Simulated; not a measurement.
Results of a calculation; reference values are marked as such.
Fm38+, 62 electrons, occupied as [Kr] 4d10 4f14 5s2.

Level of theory: Dirac Kohn-Sham, exchange-only PBE, spin-unpolarised, spherical densities, finite nucleus; Fermi nuclear charge, rms radius 5.89 fm (estimated from 0.836 A^(1/3) + 0.57 fm) (a radial shooting solver on a logarithmic mesh with Libxc functionals).

Energy parts (Ry):
part                    energy
total              -68309.3708
kinetic             88262.9996
electron-nucleus  -174409.8691
Hartree             18846.6268
exchange            -1009.1281

Orbitals (lengths in bohr, moments of r in powers of bohr; r(max) is where P^2 peaks):
| orbital | occ. | eigenvalue (Ry) | <1/r> | r(max) |
|---|---|---|---|---|
| 1s1/2 | 2 | -10543.90 | 143.4 | 0.006922 |
| 2s1/2 | 2 | -2111.294 | 37.04 | 0.04253 |
| 2p1/2 | 2 | -2048.473 | 37.11 | 0.02951 |
| 2p3/2 | 4 | -1618.358 | 25.13 | 0.03954 |
| 3s1/2 | 2 | -614.9199 | 13.36 | 0.1206 |
| 3p1/2 | 2 | -585.5463 | 13.29 | 0.1109 |
| 3p3/2 | 4 | -483.8621 | 10.10 | 0.1305 |
| 3d3/2 | 4 | -437.6804 | 10.01 | 0.09959 |
| 3d5/2 | 6 | -418.0790 | 9.425 | 0.1047 |
| 4s1/2 | 2 | -228.4916 | 5.792 | 0.2660 |
| 4p1/2 | 2 | -214.7365 | 5.694 | 0.2608 |
| 4p3/2 | 4 | -186.3717 | 4.610 | 0.2971 |
| 4d3/2 | 4 | -164.6502 | 4.451 | 0.2829 |
| 4d5/2 | 6 | -159.5079 | 4.250 | 0.2927 |
| 4f5/2 | 6 | -131.0739 | 4.036 | 0.2421 |
| 4f7/2 | 8 | -129.5953 | 3.960 | 0.2462 |
| 5s1/2 | 2 | -113.2253 | 2.896 | 0.5190 |

The highest occupied level is 5s1/2 at -1540.5 eV. Summed over all electrons, <r^2> = 4.216 bohr^2, which gives a Langevin (diamagnetic) susceptibility term of -3.34 x 10^-6 cm^3/mol.

The run behind this took 0.12 s of wall time on one thread (processor not recorded).
